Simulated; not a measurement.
Reactions of CH5FO3Si, SMILES `O[Si](O)(O)CF`.

Gas-phase electronic energies from the program, PBE0-D4/def2-TZVP geometries. CCSD(T)/CBS is the MP2 limit (def2-TZVPP, def2-QZVPP) plus CCSD(T) − MP2 in def2-TZVPP, frozen cores. This one scheme is used for every species, atoms too. Open shells (•) are unrestricted, without spin–orbit coupling. Spin–orbit coupling would lower the free atoms: a little for C, F, O, Si. For Ga outer-core shells are correlated without core-valence functions, so the limit isn't a true one: a few kJ/mol of doubt a bond, and 10 to 20 or more in all where bonds break to atoms. Scalar relativity is left out up to krypton. One conformer a species, not always the lowest.

Q: Order these by ΔE at CCSD(T)/CBS, lowest first. (Best estimate.)
A. `O[Si](O)(O)CF` → `OC(O)(F)O[SiH3]`
B. `O[Si](O)(O)CF` + CH₃OH → `CO[Si](O)(O)O` + `CF`
C. `O[Si](O)(O)CF` → C• + F• + 5 H• + 3 O• + Si•
D. `O[Si](O)(O)CF` + `N[Si](O)(O)O` → `O[Si](O)(O)N[Si](O)(O)O` + `CF`
E. `O[Si](O)(O)CF` + H–F → `O[Si](O)(F)CF` + H₂O
F. `O[Si](O)(O)CF` + `CO[SiH](O)Cl` → `O[SiH](Cl)[Si](O)(O)O` + `COCF`
G. `O[Si](O)(O)CF` → `[CH]F` + `O[SiH](O)O`
H. `O[Si](O)(O)CF` + `[OH][GaH][SH]` → `O[SiH](O)CF` + `[OH][Ga]([OH])[SH]`

A: B (-1.32 eV), D (-1.11 eV), E (-0.45 eV), H (+0.70 eV), F (+1.57 eV), A (+3.30 eV), G (+3.99 eV), C (+46.11 eV).

Largest T1 diagnostic: 0.018, for `[CH]F`.

Wall times of runs on species here: PBE0-D4/def2-TZVP vibrational analysis (11 runs), 0.8 s to 4.1 min each. They ran on 2 to 4 threads of various AMD EPYC and Arm Neoverse processors (where recorded), plus one NVIDIA H100 GPU for one of the runs. Some shared hosts and GPUs; development build.
